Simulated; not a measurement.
Neutral darmstadtium inside a hard spherical wall (all orbitals vanish at R), configuration held at [Rn] 5f14 6d9 7s1 and not refilled when levels cross. All-electron calculation, scalar-relativistic Kohn-Sham, LDA (Slater exchange, Perdew-Wang correlation), spin-polarised, spherical densities, point nucleus; open shells are filled with parallel spins first (spin-orbit coupling, left out, can overturn this in heavy ions). Program: a radial shooting solver on a logarithmic mesh with Libxc functionals. Eigenvalues in eV for spin up, with the zero of energy where the potential of the charges vanishes at infinity; a dash marks a level that is unbound or too diffuse for the functional's potential to be trusted. A positive occupied level is held by the wall or, in an anion where self-interaction has pushed it up, behind a barrier. The pressure on the wall is -dE/dV.

R (bohr),E (hartree),kinetic (hartree),e(5f),e(6p),e(7s),e(6d),"e(7p, empty)","e(7d, empty)",pressure (GPa)
free,-44780.0044,59283.177,-55.787,-53.158,-8.752,-6.273,-1.130,-,0
15,-44780.0044,59283.177,-55.787,-53.158,-8.752,-6.273,-1.125,1.519,< 0.0001
10,-44780.0043,59283.178,-55.780,-53.151,-8.747,-6.267,-1.021,3.069,0.00213
8,-44780.0033,59283.188,-55.712,-53.085,-8.696,-6.209,-0.696,4.925,0.0579
7,-44779.9997,59283.221,-55.548,-52.927,-8.569,-6.070,-0.214,6.781,0.322
5,-44779.9152,59283.786,-53.565,-51.059,-6.864,-4.408,3.761,16.903,12.7
4,-44779.5791,59285.574,-49.203,-47.098,-2.432,-0.667,11.995,32.748,100
2,-44759.9307,59367.361,12.840,10.141,121.85,73.181,189.57,265.95,29600
1.5,-44697.7021,59602.651,100.51,120.44,380.67,219.17,506.63,626.30,271000

Time and hardware: 9 timed runs behind this took 0.37 to 0.46 s of wall time each (median 0.41 s), on one thread (processor not recorded).
